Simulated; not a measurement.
`CO[SiH](C)[GeH3]` → `CO[SiH2][GeH3]` + `[CH2]` (triplet) at 600 K and 1 bar (formal loss of a carbene).

Program: an electronic-structure code. Geometries: PBE0-D4/def2-TZVP. ΔE: electronic, gas phase. CCSD(T)/CBS is the MP2 limit (def2-TZVPP, def2-QZVPP) plus CCSD(T) − MP2 in def2-TZVPP, frozen cores. This one scheme is used for every species. Triplets are unrestricted, without spin–orbit coupling. For Ge outer-core shells are correlated without core-valence functions, which leaves a few kJ/mol of doubt a bond. Scalar relativity is left out up to krypton. Each species was taken in one conformer, which may not be the lowest.

| species | CCSD(T)/CBS energy (Eh) | H − E (kJ/mol) | S (J/(mol·K)) |
| --- | --- | --- | --- |
| `CO[SiH](C)[GeH3]` | -2522.52701 | 376.4 | 539.3 |
| `CO[SiH2][GeH3]` | -2483.24690 | 285.9 | 478.4 |
| `[CH2]` (triplet) | -39.09499 | 66.5 | 220.8 |

H − E and S are ideal-gas, rigid-rotor, harmonic terms from PBE0-D4/def2-TZVP, for one conformer and one mirror image of each species, with the whole ground term of open shells counted as degenerate. 1 Eh = 2625.50 kJ/mol, R = 8.31446 J/(mol·K).

Question: By hand: ΔE, ΔH, ΔS and ΔG.

Answer: ΔE = (-2483.24690) + (-39.09499) − (-2522.52701) = 0.18512 Eh = 486.0 kJ/mol. Δ(H − E) = 285.9 + 66.5 − 376.4 = -24.0, so ΔH = 462.0 kJ/mol. ΔS = 478.4 + 220.8 − 539.3 = 159.9 J/(mol·K). ΔG = 462.0 − 600 × (159.9)/1000 = 366.1 kJ/mol.

Question: By hand: the equilibrium constant, and the temperature at which ΔG would vanish if ΔH and ΔS stayed fixed.

Answer: log₁₀ K = −ΔG/(RT ln 10) = -31.9. ΔG = 0 at ΔH/ΔS = 2889 K, far beyond where these terms or the molecules hold.

The number of gas molecules changes by +1, which sets the sign of ΔS. A doubt of 5 kJ/mol in ΔE shifts log₁₀ K by 0.4 here. Other conformers and mirror images would add mixing entropy, several J/(mol·K) or more a flexible species. Modes under 60 cm⁻¹, often nearly free rotors, make the harmonic entropy too high. A triplet takes part, so the spin changes. These are equilibria of isolated gas molecules and say nothing of rates. Largest T1 diagnostic: 0.012 (customary marks: 0.02 for closed shells, 0.045 for open ones).

Wall times of runs on species here (3 to 15 atoms): PBE0-D4/def2-TZVPP single point (3 runs), 0.5 to 3.7 s each on 2 to 8 threads; CCSD(T)/def2-QZVPP single point, 5.5 s on 2 threads; MP2/def2-QZVPP single point (2 runs), 27 to 29 s each on 4 to 8 threads; PBE0-D4/def2-TZVP relaxation (3 runs), 2.4 to 44 s each on 2 to 8 threads; PBE0-D4/def2-TZVP vibrational analysis (3 runs), 1.9 s to 3 min each on 2 to 8 threads; CCSD(T)/def2-TZVPP single point (3 runs), 1 s to 6.4 min each on 2 to 8 threads. They ran on various AMD EPYC and Arm Neoverse processors. The hosts were shared with other jobs. The program was a development build.
